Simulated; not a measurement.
PBE against PBE0 for Sn(Me)Cl3. Each level is taken at its own relaxed geometries (where no basis is named, def2-TZVP with def2 ECPs; DFT functionals carry a dispersion term only where D3 is named).

The structure compared is the lowest at PBE0 among those that both levels reach and that pass the checks made (modes over 15 cm⁻¹, clear bonding, no singlet with degenerate open orbitals and, where defined, T1 under 0.022 for singlets or 0.03 for open shells and <S²> within 0.1 of the pure value). Its geometry at PBE0:

```xyz
8

C     -1.2384    -0.1884     0.0413
Sn     0.8515     0.1293    -0.0285
Cl     1.8840    -1.2269    -1.5887
Cl     1.3791     2.3089    -0.5865
Cl     1.8623    -0.3026     2.0042
H     -1.4209    -1.2270     0.3127
H     -1.6643     0.4803     0.7879
H     -1.6532     0.0264    -0.9424
```
Charge 0, spin multiplicity 1.

| quantity | PBE | r2SCAN | B3LYP (VWN5) | PBE0 | PBE − PBE0 |
|---|---|---|---|---|---|
| mean Cl–Sn bond of the singlet (Å) | 2.337 | 2.317 | 2.336 | 2.311 | +0.027 |
| mean C–H bond of the singlet (Å) | 1.096 | 1.089 | 1.088 | 1.089 | +0.007 |
| mean C–Sn bond of the singlet (Å) | 2.141 | 2.121 | 2.140 | 2.115 | +0.026 |
| highest mode of the singlet (cm⁻¹) | 3114 | 3174 | 3163 | 3189 | -75 |
| harmonic zero-point energy of the singlet (kcal/mol) | 24.20 | 24.84 | 24.83 | 25.00 | -0.80 |

Singlets are unrestricted at PBE, r2SCAN, B3LYP (VWN5), PBE0. Only some starts were tried; other isomers or loose complexes may lie lower. Multiplicity 3 is left out (a mode under 15 cm⁻¹ at PBE0). Multiplicity 5 is left out (unconverged or unlike at the two levels, or too high above the lowest end found). Modes are matched by rank, not by symmetry. 

PBE0 is itself an approximate functional, so these are differences between two approximations. Differences are taken before rounding.
Spin–orbit coupling is left out, which matters for heavy atoms.
Bonds are judged by distance (1.2 times the sum of covalent radii, 1.32 for bridging hydrogen, 1.5 where pieces are held stiffly; atoms across a flat four-ring of two O, N, S or halogen bridges, and doubly bridged s-block atoms, are not joined).
